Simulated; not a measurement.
Values are calculated unless marked as measured or tabulated.
Species: Th4+. Configuration: [Hg] 6p5.75 5f0.25 (fractional occupations, a model configuration). Code: a radial shooting solver on a logarithmic mesh with Libxc functionals. Model: scalar-relativistic Kohn-Sham, LDA (Slater exchange, Perdew-Zunger correlation), spin-polarised, spherical densities, finite nucleus; open shells are filled with parallel spins first (spin-orbit coupling, left out, can overturn this in heavy ions); Fermi nuclear charge, rms radius 5.7848 fm.

Radial electron density D(r) = 4 pi r^2 rho(r):

r (bohr),D(r) (e/bohr),spin D(r)
0.0009991,19.58,-0.00000719
0.001163,23.93,-0.00000830
0.001343,28.79,-0.00000925
0.001551,34.46,-0.00000990
0.001806,41.39,-0.00000991
0.002086,48.87,-0.00000869
0.002409,57.25,-0.00000539
0.002782,66.45,0.00000135
0.003239,76.88,0.0000145
0.00374,87.17,0.0000361
0.004319,97.46,0.0000715
0.005029,107.8,0.000131
0.005807,116.4,0.000220
0.006707,123.2,0.000354
0.007808,127.7,0.000565
0.009017,129.1,0.000855
0.01041,127.6,0.00126
0.01212,123.5,0.00184
0.014,118.7,0.00256
0.01617,114.7,0.00344
0.01882,114.0,0.00449
0.02174,118.5,0.00550
0.02511,128.9,0.00632
0.02923,144.8,0.00670
0.03376,160.7,0.00630
0.03898,172.4,0.00498
0.04538,175.3,0.00277
0.05241,167.6,0.000551
0.06053,153.8,-0.000596
0.0699,141.7,0.000629
0.08138,139.6,0.00522
0.09398,149.5,0.0118
0.1085,163.2,0.0182
0.1264,167.5,0.0222
0.1459,153.7,0.0237
0.1685,127.8,0.0275
0.1962,105.4,0.0390
0.2266,102.0,0.0550
0.2617,112.2,0.0642
0.3046,119.5,0.0531
0.3518,109.3,0.0257
0.4063,84.86,0.00416
0.473,58.50,0.0137
0.5463,43.67,0.0538
0.6309,38.08,0.0994
0.7345,34.60,0.129
0.8482,28.83,0.147
0.9796,21.44,0.183
1.14,14.93,0.252
1.317,11.18,0.321
1.521,8.896,0.350
1.757,6.843,0.316
2.045,4.511,0.227
2.362,2.514,0.133
2.727,1.124,0.0621
3.175,0.3658,0.0215
3.667,0.09451,0.00609
4.235,0.01777,0.00133
4.93,0.002072,0.000202
5.694,0.0001807,0.0000255

D(r) has 4 maxima, at r = 0.00895, 0.0436, 0.121, 0.302 bohr, and minima at 0.0179, 0.0769, 0.216 bohr, inside which lie 1.85, 10.83, 30.08 electrons.

The run behind this took 0.29 s of wall time on one thread (processor not recorded).
